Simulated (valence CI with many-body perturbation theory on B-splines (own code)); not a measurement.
Md XXXVII: calculated level list

Calculated by valence CI with perturbative core correlation (CI+MBPT): five valence electrons over a frozen Dirac-Fock core [Kr] 4d10 4f14, a basis of 11 s, 11 p, 10 d, 8 f, 5 g, 2 h functions for each j, with the one-electron correlation potential Σ1 (screened to all orders), the two-electron term Σ2, the three-electron term Σ3, Breit, model QED; selected single and double excitations, second order for the rest, scaled by the run's own slope (own B-spline code, finite nucleus).

No measured spectrum was set against this ion. As an estimate, large intervals hold to a few tenths of a per cent, small ones and those within an open d or f shell to about a per cent. Among the levels kept, up to 260 cm⁻¹ of a level comes from second order outside the variational space, and about a tenth of that is noise between levels of different J, which matters for small intervals. The list stops below the first excitations out of the core.

Levels 1 to 9 of 9, with energies above the lowest level, (5s^2 5p1/2^2 5p3/2) J=3/2. "Leading %" is the weight of the configuration and term that name the level; weights of strongly mixed levels are sums over their largest components and can fall short. In the jj column 3d3/2^4 stands for four electrons in 3d with j = 3/2.

```csv
No.,Configuration,Term,J,E (cm⁻¹),Leading %,g,Leading jj
1,5s2 5p3,2P°,3/2,0,48,1.347,5s^2 5p1/2^2 5p3/2 (100 %)
2,5s2 5p3,4S°,3/2,1021500,55,1.462,5s^2 5p1/2 5p3/2^2 (99 %)
3,5s2 5p3,2D°,5/2,1052500,99,1.197,5s^2 5p1/2 5p3/2^2 (99 %)
4,5s2 5p2 5d,2D,3/2,1073600,41,0.788,5s^2 5p1/2^2 5d3/2 (99 %)
5,5s2 5p3,2P°,1/2,1093300,99,0.661,5s^2 5p1/2 5p3/2^2 (99 %)
6,5s2 5p2 5d,2D,5/2,1300300,34,1.205,5s^2 5p1/2^2 5d5/2 (98 %)
7,5s 5p4,4P,5/2,1722700,68,1.471,5s 5p1/2^2 5p3/2^2 (96 %)
8,5s 5p4,2S,1/2,1810100,62,2.055,5s 5p1/2^2 5p3/2^2 (96 %)
9,5s 5p4,2P,3/2,1817700,46,1.185,5s 5p1/2^2 5p3/2^2 (93 %)
```

The ionisation energy to 5s2 5p2 3P_0 of the next ion comes out as 1281.5 eV (NIST: 1290 ± 60 eV (theoretical)). All 9 levels together are meant to be complete up to 2063900 cm⁻¹.

The run behind this needed 2.4 min of wall time on one thread of Arm Neoverse V1. The host was shared, so the time is rough.
